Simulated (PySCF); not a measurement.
SMILES C=[CH][SnH2][CH3] (PBE0/def2-SVP optimised geometry):

```
12

Sn    -1.090    -0.799     0.000
C     -1.781     1.238     0.000
C      1.053    -0.799     0.000
C      1.783     0.320     0.001
H     -1.667    -1.627    -1.392
H     -1.667    -1.627     1.393
H     -1.420     1.761     0.897
H     -2.880     1.262    -0.004
H     -1.413     1.764    -0.893
H      1.576    -1.764    -0.001
H      1.330     1.318     0.002
H      2.880     0.297     0.001
```

Calculation: PBE0/def2-TZVP, def2 effective core potentials past Kr (PySCF).

**Question.** What are the frontier orbital energies and the dipole moment?

**Answer.** HOMO-2 -8.40 eV, HOMO-1 -8.04 eV, HOMO -7.78 eV, LUMO -0.24 eV, LUMO+1 0.39 eV; dipole moment 0.69 D.

On the same geometry PBE/def2-TZVP, def2 effective core potentials past Kr run with PySCF gives HOMO-2 -7.20 eV, HOMO-1 -6.84 eV, HOMO -6.66 eV, LUMO -1.25 eV, LUMO+1 -0.34 eV; dipole moment 0.71 D.
